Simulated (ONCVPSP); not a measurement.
**Pseudopotential generation for californium: ONCV, PBEsol, fully relativistic.**

Input for ONCVPSP 4.0.1:

```
# ATOM AND REFERENCE CONFIGURATION
# atsym  z   nc   nv     iexc    psfile
  Cf 98.00   15    3  -116133      upf
#
#   n    l    f
    1    0    2.00
    2    0    2.00
    2    1    6.00
    3    0    2.00
    3    1    6.00
    3    2   10.00
    4    0    2.00
    4    1    6.00
    4    2   10.00
    4    3   14.00
    5    0    2.00
    5    1    6.00
    5    2   10.00
    6    0    2.00
    6    1    6.00
    5    3   10.00
    7    0    1.75
    7    1    0.25
#
# PSEUDOPOTENTIAL AND OPTIMIZATION
# lmax
    3
#
#   l,   rc,      ep,       ncon, nbas, qcut
    0    3.60    0.00    3    7    1.70
    1    4.00    0.00    4    8    1.90
    2    3.35    0.06    3    7    2.40
    3    1.15    0.00    4    7    9.30
#
# LOCAL POTENTIAL
# lloc, lpopt,  rc(5),   dvloc0
    4    5    0.85    6.00
#
# VANDERBILT-KLEINMAN-BYLANDER PROJECTORs
# l, nproj, debl
    0    2    1.40
    1    2    2.50
    2    2    1.90
    3    2    1.60
#
# MODEL CORE CHARGE
# icmod, fcfact, rcfact
    0    0.00    0.00
#
# LOG DERIVATIVE ANALYSIS
# epsh1, epsh2, depsh
   -2.00    5.00    0.02
#
# OUTPUT GRID
# rlmax, drl
    6.00    0.01
#
# TEST CONFIGURATIONS
# ncnf
    4
# nvcnf
#   n    l    f
    3
    5    3   10.00
    7    0    2.00
    7    1    0.00
#
    3
    5    3   10.00
    7    0    1.00
    7    1    0.00
#
    3
    5    3   10.00
    7    0    0.00
    7    1    0.00
#
    3
    5    3   10.00
    7    0    0.00
    7    1    1.00
#
```

Command:

```bash
oncvpspr.x < Cf.dat > Cf.out
```

Output (shortened: citation, most of the input echo, consistency checks and plot data are left out):

```
ONCVPSP  (Optimized Norm-Conservinng Vanderbilt PSeudopotential)
relativistic version 4.0.1

#   n    l    f        energy (Ha)
    1    0    2.00    -4.9762911D+03
    2    0    2.00    -9.5232611D+02
    2    1    6.00    -7.2600481D+02    -9.1969728D+02
    3    0    2.00    -2.4511618D+02
    3    1    6.00    -1.8499340D+02    -2.3036724D+02
    3    2   10.00    -1.5355996D+02    -1.6239899D+02
    4    0    2.00    -6.4663608D+01
    4    1    6.00    -4.5708412D+01    -5.7915086D+01
    4    2   10.00    -3.3021465D+01    -3.5208521D+01
    4    3   14.00    -1.8583977D+01    -1.9183408D+01
    5    0    2.00    -1.4729875D+01
    5    1    6.00    -8.8815149D+00    -1.1990444D+01
    5    2   10.00    -4.4538638D+00    -4.9148861D+00
    6    0    2.00    -2.0771966D+00
    6    1    6.00    -7.9907949D-01    -1.2750511D+00
    5    3   10.00    -1.3679943D-01    -1.9613041D-01
    7    0    1.75    -1.5843414D-01
    7    1    0.25    -3.4599984D-02    -5.6514836D-02

Reference configufation results
  iterations    40
  all-electron total energy (Ha)   -3.31012987D+04

Begin loop to  construct optimized pseudo wave functions
and semi-local pseudopoentials for all angular momenta

   Wellstate for l =  0  n =  9 kap= -1
     eigenvalue =   1.2416
     asymptotic potential =   1.7416
     half-point radius =  5.8695

Calculating optimized projector #   1

 for l=   0

    Fraction of norm inside rc  0.475221
    Optimizing pswf for qcut=   1.70 a_B^-1,  ecut=   1.45 Ha
    Residual kinetic energy error=  1.33D-03 Ha

    Energy error per electron        Cutoff
         Ha          eV             Ha
         0.01000     0.27211        0.64
         0.00100     0.02721        1.80
         0.00010     0.00272        9.46
         0.00001     0.00027       18.04

Calculating optimized projector #   2

 for l=   0

    Fraction of norm inside rc  0.241993
    Optimizing pswf for qcut=   1.70 a_B^-1,  ecut=   1.45 Ha
    Residual kinetic energy error=  1.58D-01 Ha

    Energy error per electron        Cutoff
         Ha          eV             Ha
         0.01000     0.27211        6.24
         0.00100     0.02721       13.88
         0.00010     0.00272       21.32
         0.00001     0.00027       45.57

   Wellstate for l =  1  n = 11 kap= -2
     eigenvalue =   2.4654
     asymptotic potential =   2.9654
     half-point radius =  7.3622

Calculating optimized projector #   1

 for l=   1

    Fraction of norm inside rc  0.131525
    Optimizing pswf for qcut=   1.90 a_B^-1,  ecut=   1.81 Ha
    Residual kinetic energy error=  2.48D-05 Ha

    Energy error per electron        Cutoff
         Ha          eV             Ha
         0.01000     0.27211        0.22
         0.00100     0.02721        0.72
         0.00010     0.00272        1.52
         0.00001     0.00027        6.81

Calculating optimized projector #   2

 for l=   1

    Fraction of norm inside rc  0.186778
    Optimizing pswf for qcut=   1.90 a_B^-1,  ecut=   1.81 Ha
    Residual kinetic energy error=  4.05D-01 Ha

    Energy error per electron        Cutoff
         Ha          eV             Ha
         0.01000     0.27211        5.97
         0.00100     0.02721       15.36
         0.00010     0.00272       17.50
         0.00001     0.00027       22.49

   Wellstate for l =  1  n = 11 kap=  1
     eigenvalue =   2.4435

Calculating optimized projector #   1

 for l=   1

    Fraction of norm inside rc  0.277944
    Optimizing pswf for qcut=   1.90 a_B^-1,  ecut=   1.81 Ha
    Residual kinetic energy error=  2.27D-04 Ha

    Energy error per electron        Cutoff
         Ha          eV             Ha
         0.01000     0.27211        0.30
         0.00100     0.02721        1.18
         0.00010     0.00272        3.11
         0.00001     0.00027       11.01

Calculating optimized projector #   2

 for l=   1

    Fraction of norm inside rc  0.192406
    Optimizing pswf for qcut=   1.90 a_B^-1,  ecut=   1.81 Ha
    Residual kinetic energy error=  5.39D-01 Ha

    Energy error per electron        Cutoff
         Ha          eV             Ha
         0.01000     0.27211        5.67
         0.00100     0.02721       15.38
         0.00010     0.00272       17.67
         0.00001     0.00027       23.17

WARNING wellstate: localized bound state found for n= 6 l= 2
WARNING this state with energy -0.03593510
WARNING will be used for the first projector

   Wellstate for l =  2  n =  9 kap= -3
     eigenvalue =   1.8641
     asymptotic potential =   2.3641
     half-point radius =  6.1715

Calculating optimized projector #   1

 for l=   2

    Fraction of norm inside rc  0.472517
    Optimizing pswf for qcut=   2.40 a_B^-1,  ecut=   2.88 Ha
    Residual kinetic energy error=  6.40D-03 Ha

    Energy error per electron        Cutoff
         Ha          eV             Ha
         0.01000     0.27211        2.63
         0.00100     0.02721        9.29
         0.00010     0.00272       19.34
         0.00001     0.00027       39.41

Calculating optimized projector #   2

 for l=   2

    Fraction of norm inside rc  0.225987
    Optimizing pswf for qcut=   2.40 a_B^-1,  ecut=   2.88 Ha
    Residual kinetic energy error=  3.59D-01 Ha

    Energy error per electron        Cutoff
         Ha          eV             Ha
         0.01000     0.27211        4.92
         0.00100     0.02721       18.39
         0.00010     0.00272       25.38
         0.00001     0.00027       47.45

   Wellstate for l =  2  n =  6 kap=  2
     eigenvalue =   0.0600

   Wellstate for l =  2  n =  9 kap=  2
     eigenvalue =   1.8483

Calculating optimized projector #   1

 for l=   2

    Fraction of norm inside rc  0.566854
    Optimizing pswf for qcut=   2.40 a_B^-1,  ecut=   2.88 Ha
    Residual kinetic energy error=  1.04D-02 Ha

    Energy error per electron        Cutoff
         Ha          eV             Ha
         0.01000     0.27211        2.91
         0.00100     0.02721       13.48
         0.00010     0.00272       22.79
         0.00001     0.00027       48.02

Calculating optimized projector #   2

 for l=   2

    Fraction of norm inside rc  0.229784
    Optimizing pswf for qcut=   2.40 a_B^-1,  ecut=   2.88 Ha
    Residual kinetic energy error=  4.09D-01 Ha

    Energy error per electron        Cutoff
         Ha          eV             Ha
         0.01000     0.27211        5.57
         0.00100     0.02721       19.21
         0.00010     0.00272       28.39
         0.00001     0.00027       52.61

   Wellstate for l =  3  n =  6 kap= -4
     eigenvalue =   1.4632
     asymptotic potential =   1.9632
     half-point radius =  2.9719

Calculating optimized projector #   1

 for l=   3

    Fraction of norm inside rc  0.547221
    Optimizing pswf for qcut=   9.29 a_B^-1,  ecut=  43.18 Ha
    Residual kinetic energy error=  4.02D-02 Ha

    Energy error per electron        Cutoff
         Ha          eV             Ha
         0.01000     0.27211       76.75
         0.00100     0.02721      143.93
         0.00010     0.00272      166.08
         0.00001     0.00027      252.49

Calculating optimized projector #   2

 for l=   3

    Fraction of norm inside rc  0.104327
    Optimizing pswf for qcut=   9.29 a_B^-1,  ecut=  43.18 Ha
    Residual kinetic energy error=  1.52D-02 Ha

    Energy error per electron        Cutoff
         Ha          eV             Ha
         0.01000     0.27211       44.98
         0.00100     0.02721       78.23
         0.00010     0.00272      184.58
         0.00001     0.00027      216.51

   Wellstate for l =  3  n =  6 kap=  3
     eigenvalue =   1.4039

Calculating optimized projector #   1

 for l=   3

    Fraction of norm inside rc  0.578261
    Optimizing pswf for qcut=   9.29 a_B^-1,  ecut=  43.18 Ha
    Residual kinetic energy error=  4.76D-02 Ha

    Energy error per electron        Cutoff
         Ha          eV             Ha
         0.01000     0.27211       82.09
         0.00100     0.02721      145.78
         0.00010     0.00272      168.82
         0.00001     0.00027      257.70

Calculating optimized projector #   2

 for l=   3

    Fraction of norm inside rc  0.100603
    Optimizing pswf for qcut=   9.29 a_B^-1,  ecut=  43.18 Ha
    Residual kinetic energy error=  1.69D-02 Ha

    Energy error per electron        Cutoff
         Ha          eV             Ha
         0.01000     0.27211       45.52
         0.00100     0.02721       79.69
         0.00010     0.00272      186.10
         0.00001     0.00027      217.79

Construct Vanderbilt / Kleinmman-Bylander projectors

B matrix Hermiticity error, ll=  0  kap= -1
   1   2   -6.1415D-05

  Orthonormal projector coefficients  1.6434E+01  1.0937E+00

B matrix Hermiticity error, ll=  1  kap= -2
   1   2   -3.3864D-05

  Orthonormal projector coefficients  7.6972E+00  4.6130E-01

B matrix Hermiticity error, ll=  1  kap=  1
   1   2   -4.0897D-05

  Orthonormal projector coefficients  8.4977E+00  5.8534E-01

B matrix Hermiticity error, ll=  2  kap= -3
   1   2    6.1389D-05

  Orthonormal projector coefficients  5.9607E+00 -1.3673E+00

B matrix Hermiticity error, ll=  2  kap=  2
   1   2    7.1976D-05

  Orthonormal projector coefficients  6.3759E+00 -1.3910E+00

B matrix Hermiticity error, ll=  3  kap= -4
   1   2    3.8610D-04

  Orthonormal projector coefficients  1.1956E+03 -2.8205E+01

B matrix Hermiticity error, ll=  3  kap=  3
   1   2    4.0743D-04

  Orthonormal projector coefficients -7.0129E+01 -2.0562E+01

 Orthonormal scalar projector coefficients, l =  1
  7.9349E+00  4.9343E-01  3.2777E-02  5.5297E-03

 Orthonormal spin-orbit projector coefficients, l =  1
 -1.0353E+00  3.8086E-01  1.0600E-01 -6.7909E-02

 Orthonormal scalar projector coefficients, l =  2
  6.1227E+00 -1.3723E+00 -8.7505E-04  5.3210E-04

 Orthonormal spin-orbit projector coefficients, l =  2
 -2.5323E-01  6.3745E-02  3.5839E-02 -3.0056E-03

 Orthonormal scalar projector coefficients, l =  3
  6.5570E+02 -2.7322E+01 -1.2773E-01 -2.4288E-03

 Orthonormal spin-orbit projector coefficients, l =  3
  3.6007E+02 -7.2898E-01  9.8178E-02  2.3963E-02

Pseudoatom total energy  -43.650584

Diagnostic tests using Vanderbilt-Kleinman-Bylander pseudopotentials
  relativistic with J = L +/- 1/2 projectors

   l  kap   rcore       rmatch      e in        delta e    norm test   slope test

   0  -1   3.6173998   3.7272319  -0.1584341   0.0000268   1.0000684   1.0006755
   0  -1   3.6173998   3.7272319   1.2415659   0.0002737   0.9999805   0.9999805

   1  -2   4.0046280   4.1262172  -0.0346000   0.0000000   1.0000477   1.0000451
   1   1   4.0046280   4.1262172  -0.0565148   0.0000002   1.0000012   1.0000046
   1  -2   4.0046280   4.1262172   2.4654000   0.0000057   1.0000754   1.0000754
   1   1   4.0046280   4.1262172   2.3935405   0.0000005   1.0000783   1.0000783

   2  -3   3.3668265   3.4690507  -0.0359351  -0.0000579   0.9997950   0.9979241
   2   2   3.3668265   3.4690507  -0.0516515  -0.0000759   0.9998477   0.9984684
   2  -3   3.3668265   3.4690507   1.8640649  -0.0001365   1.0000161   1.0000161
   2   2   3.3668265   3.4690507   1.8441405  -0.0001461   0.9999871   0.9999871

   3  -4   1.1539372   1.1889733  -0.1367994  -0.0000227   1.0002470   1.0002731
   3   3   1.1539372   1.1889733  -0.1961304   0.0001105   1.0003186   1.0001382
   3  -4   1.1539372   1.1889733   1.4632006  -0.0000303   1.0005370   1.0005370
   3   3   1.1539372   1.1889733   1.4475743   0.0000069   1.0004476   1.0004476

Diagnostic tests using Vanderbilt-Kleinman-Bylander pseudopotentials
  relativistic with scalar and spin-orbit non-local projectors

   l  kap   rcore       rmatch      e in        delta e    norm test   slope test

   0  -1   3.6173998   3.7272319  -0.1584341   0.0000268   1.0000684   1.0006755
   0  -1   3.6173998   3.7272319   1.2415659   0.0002737   0.9999805   0.9999805

   1  -2   4.0046280   4.1262172  -0.0346000  -0.0000259   0.9994177   1.0007744
   1   1   4.0046280   4.1262172  -0.0565148  -0.0000538   0.9996927   1.0084063
   1  -2   4.0046280   4.1262172   2.4654000   0.0000055   1.0000648   1.0000648
   1   1   4.0046280   4.1262172   2.3935405  -0.0000221   1.0001899   1.0001899

   2  -3   3.3668265   3.4690507  -0.0359351   0.0000970   1.0000914   1.0032753
   2   2   3.3668265   3.4690507  -0.0516515   0.0001202   0.9998789   1.0020376
   2  -3   3.3668265   3.4690507   1.8640649  -0.0002798   1.0000350   1.0000350
   2   2   3.3668265   3.4690507   1.8441405  -0.0002934   0.9999890   0.9999890

   3  -4   1.1539372   1.1889733  -0.1367994   0.0016011   1.0001154   1.0028622
   3   3   1.1539372   1.1889733  -0.1961304   0.0617386   1.0002163   1.0995230
   3  -4   1.1539372   1.1889733   1.4632006   0.0046706   1.0001779   1.0001779
   3   3   1.1539372   1.1889733   1.4475743   0.1601436   0.9829405   0.9829405

Ghost test for J = L + 1/2

 Testing for bound ghosts
   n   l    E NL Schr. Eq   E Basis Diag.   E Cutoff

       0                      -18.494667     14.30  WARNING - GHOST(-)
       0                       -3.073071     14.30  WARNING - GHOST(-)
   1   0       -0.158407       -0.158061     14.30

       1                      -12.668893     18.75  WARNING - GHOST(-)
       1                       -0.072825     18.75  WARNING - GHOST(-)
   2   1       -0.034600       -0.029010     18.75

       2                       -3.217144     22.73  WARNING - GHOST(-)
   3   2       -0.035993       -0.033165     22.73

   4   3       -0.136822       -0.123036    222.12

 Testing for highly-localized positive-energy ghosts
       l    <radius>/rc     E Basis Diag.   E Cutoff

       0        0.890488        2.018591     14.30  WARNING - GHOST(+)

       3        0.699537       60.207623    222.12  WARNING - GHOST(+)

       3        0.543548     1246.142756    222.12  WARNING - GHOST(+)

Ghost test for J = L - 1/2

 Testing for bound ghosts
   n   l    E NL Schr. Eq   E Basis Diag.   E Cutoff

       0                      -18.494667     14.30  WARNING - GHOST(-)
       0                       -3.073071     14.30  WARNING - GHOST(-)
   1   0       -0.158407       -0.158061     14.30

       1                      -12.017044     18.75  WARNING - GHOST(-)
   2   1       -0.056515       -0.054456     18.75

       2                       -2.885117     22.73  WARNING - GHOST(-)
   3   2       -0.051727       -0.050060     22.73

       3                      -19.419131    222.12  WARNING - GHOST(-)
   4   3       -0.196020       -0.185306    222.12

 Testing for highly-localized positive-energy ghosts
       l    <radius>/rc     E Basis Diag.   E Cutoff

       0        0.890488        2.018591     14.30  WARNING - GHOST(+)

       1        0.830989        0.533737     18.75  WARNING - GHOST(+)

       3        0.869477       61.752995    222.12  WARNING - GHOST(+)

Test configuration 0

   n   l kap    f        eae           eps        diff
   1   0  -1  2.0000-4976.29111388
   2   0  -1  2.0000 -952.32610668
   2   1  -2  4.0000 -726.00481378
   2   1   1  2.0000 -919.69727845
   3   0  -1  2.0000 -245.11617916
   3   1  -2  4.0000 -184.99340431
   3   1   1  2.0000 -230.36724195
   3   2  -3  6.0000 -153.55995903
   3   2   2  4.0000 -162.39898738
   4   0  -1  2.0000  -64.66360766
   4   1  -2  4.0000  -45.70841202
   4   1   1  2.0000  -57.91508565
   4   2  -3  6.0000  -33.02146475
   4   2   2  4.0000  -35.20852074
   4   3  -4  8.0000  -18.58397660
   4   3   3  6.0000  -19.18340850
   5   0  -1  2.0000  -14.72987509
   5   1  -2  4.0000   -8.88151488
   5   1   1  2.0000  -11.99044447
   5   2  -3  6.0000   -4.45386385
   5   2   2  4.0000   -4.91488606
   6   0  -1  2.0000   -2.07719663
   6   1  -2  4.0000   -0.79907949
   6   1   1  2.0000   -1.27505114
   5   3  -4  5.7143   -0.13679943   -0.13682214   -2.27E-05
   5   3   3  4.2857   -0.19613041   -0.19601990    1.11E-04
   7   0  -1  1.7500   -0.15843414   -0.15840730    2.68E-05
   7   1  -2  0.1667   -0.03459998   -0.03459995    3.38E-08
   7   1   1  0.0833   -0.05651484   -0.05651464    1.94E-07

    Total energies and differences
      AE_ref= -3.31012987E+04  AE_tst= -3.31012987E+04  dif=  0.00E+00
      PS_ref= -4.36505843E+01  PS_tst= -4.36505843E+01  dif= -3.55E-14
      PSP excitation error=  3.55E-14

Test configuration 1

psatom_r: WARNING lschvkbb convergence error n,l,kap,iter=   2   1  -2

ea(ii),et,emin,emax -3.046849E-02 -3.351534E-02 -3.351534E-02 -3.351534E-02
run_config_r: WARNING for fully non-local PS atom,
 WARNING no output for configuration 2

Test configuration 2

psatom_r: WARNING lschvkbb convergence error n,l,kap,iter=   2   1  -2

ea(ii),et,emin,emax -4.040329E-02 -4.338410E-02 -4.338410E-02 -4.338410E-02
run_config_r: WARNING for fully non-local PS atom,
 WARNING no output for configuration 3

Test configuration 3

psatom_r: WARNING lschvkbb convergence error n,l,kap,iter=   2   1  -2

ea(ii),et,emin,emax -3.755867E-02 -4.131454E-02 -4.131454E-02 -4.131454E-02
run_config_r: WARNING for fully non-local PS atom,
 WARNING no output for configuration 4

Test configuration 4

psatom_r: WARNING lschvkbb convergence error n,l,kap,iter=   2   1  -2

ea(ii),et,emin,emax -3.891049E-02 -4.233373E-02 -4.233373E-02 -4.233373E-02
run_config_r: WARNING for fully non-local PS atom,
 WARNING no output for configuration 5
```

Note: ghosts flagged at negative energy: s at -503.3 eV, s at -83.6 eV, p3/2 at -344.7 eV, p3/2 at -1.98 eV, d5/2 at -87.5 eV and 3 more; GHOST(+) flagged for p1/2 at 14.5 eV, s at 54.9 eV. A true bound ghost makes a file unfit for plane-wave use.

The run took about 11 s on one core of a shared server CPU.
